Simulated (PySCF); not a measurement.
## First hyperpolarisability: `C#CC(Cl)=C=CCl`, C$_{5}$H$_{2}$Cl$_{2}$

Molfile (atoms numbered from 1):
```
C5H2Cl2
     RDKit          3D

  9  8  0  0  0  0  0  0  0  0999 V2000
   -2.5727    0.7922   -0.1800 C   0  0  0  0  0  0  0  0  0  0  0  0
   -1.5878    0.1214    0.0432 C   0  0  0  0  0  0  0  0  0  0  0  0
   -0.4394   -0.6722    0.3072 C   0  0  0  0  0  0  0  0  0  0  0  0
   -0.7516   -2.2712    0.9448 Cl  0  0  0  0  0  0  0  0  0  0  0  0
    0.7970   -0.2715    0.0981 C   0  0  0  0  0  0  0  0  0  0  0  0
    2.0202    0.1273   -0.1181 C   0  0  0  0  0  0  0  0  0  0  0  0
    2.9797    0.9459    1.0672 Cl  0  0  0  0  0  0  0  0  0  0  0  0
   -3.4447    1.3891   -0.3760 H   0  0  0  0  0  0  0  0  0  0  0  0
    2.5335   -0.0272   -1.0728 H   0  0  0  0  0  0  0  0  0  0  0  0
  1  2  3  0
  2  3  1  0
  3  4  1  0
  3  5  2  0
  5  6  2  0
  6  7  1  0
  1  8  1  0
  6  9  1  0
M  END
```

Level of theory: quadratic response CAM-B3LYP/def2-TZVPD first hyperpolarisability, Taylor convention, gas phase in PySCF 2.14.0. Geometry: PBE0-D3(BJ)/def2-SVP.

(1) Give β for the processes computed.

(2) Which lowest excitations, dipole and polarisabilities go with it?

Results:

(1) In au, Taylor convention; the vector part is βᵢ = ⅓ Σⱼ (βᵢⱼⱼ + βⱼᵢⱼ + βⱼⱼᵢ); β∥ is 3/5 of the vector part along the dipole, the dipole points from − to +:
| process | λ (nm) | β vector norm | β∥ | β HRS | depolarisation ratio |
| --- | --- | --- | --- | --- | --- |
| static β(0;0,0) | ∞ | 85.8 | 7.3 | 41.5 | 3.37 |
| second harmonic β(−2ω;ω,ω) | 1907 | 96.8 | 8.8 | 45.8 | 3.48 |
| Pockels β(−ω;ω,0) | 1907 | 89.2 | 7.8 | – | – |
| second harmonic β(−2ω;ω,ω) | 1064 | 128.6 | 13.0 | 58.5 | 3.72 |
| Pockels β(−ω;ω,0) | 1064 | 97.6 | 8.9 | – | – |

(2) S1 4.58 eV (f = 0.000); S2 4.69 eV (f = 0.000); S3 5.21 eV (f = 0.197); dipole 1.56 D; isotropic α 98.7 au static, 99.2 au at 1907 nm, 100.3 au at 1064 nm, 100.8 au at 953.5 nm, 105.8 au at 532 nm.

Time and hardware: the PySCF run behind this (9 atoms in its input) took 35 s (wall time) on one thread of AMD EPYC 9R45, with a peak memory of 1.1 GiB. The host was shared with other jobs.
